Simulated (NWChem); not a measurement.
Species: GaH$_{2}$OF$_{3}$; SMILES of its parts O.[F][Ga]([F])[F]

```xyz
7

Ga    -0.1425    -0.1702     0.0000
F     -0.7946     0.4613     1.4994
F      0.5482    -1.7665     0.0000
F     -0.7946     0.4613    -1.4994
O      1.4012     1.1739     0.0000
H      1.2882     1.7399    -0.7792
H      1.2882     1.7399     0.7792
```
Atoms are numbered in this order, from 1.

Geometry: optimised at PBE0/def2-SVP.

Symmetry labels are those of Cs in the frame above (b1 and b2, or b-type labels, depend on it).

Problem. List the 4 lowest vertical singlet excitations from PBE/6-31G* (spherical d), full TDDFT (NWChem).

Solution. 
```json
[
 {"state": "S1", "energy (eV)": "6.36", "oscillator strength": "0.000", "symmetry": "a\"", "leading excitation (squared amplitude)": "HOMO → LUMO (1.00)"},
 {"state": "S2", "energy (eV)": "6.50", "oscillator strength": "0.003", "symmetry": "a'", "leading excitation (squared amplitude)": "HOMO−1 → LUMO (0.98)"},
 {"state": "S3", "energy (eV)": "6.58", "oscillator strength": "0.010", "symmetry": "a\"", "leading excitation (squared amplitude)": "HOMO−2 → LUMO (0.63)"},
 {"state": "S4", "energy (eV)": "6.67", "oscillator strength": "0.030", "symmetry": "a\"", "leading excitation (squared amplitude)": "HOMO−4 → LUMO (0.63)"}
]
```
